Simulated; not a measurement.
H2SSi, SMILES `[SiH]S` (charge 0, multiplicity 3).

Z-matrix (Å, degrees):
```
Si
H 1 1.4965
S 1 2.1142 2 117.87
H 3 1.3476 1 98.26 2 -93.07
```
Charge 0, spin multiplicity 3.

Frozen-core energies in cc-pVDZ from the program at a geometry from PBE0-D3(BJ)/def2-TZVP; the HF reference has <S^2> = 2.01 and the T1 diagnostic is 0.020.

| level | energy (Ha) |
|---|---|
| HF | -687.57987 |
| MP2 | -687.77883 |
| CCSD | -687.81139 |

Problem. Estimate the energies of CCSD(T), CCSDT and CCSDT(Q), and give each level's difference from CCSDT(Q).

Solution. 
```
level     energy (Ha)  difference from CCSDT(Q) (mHa)
--------  -----------  ------------------------------
MP2        -687.77883                           40.78
CCSD       -687.81139                            8.22
CCSD(T)    -687.81806                            1.55
CCSDT      -687.81912                            0.49
CCSDT(Q)   -687.81961                            0.00
```
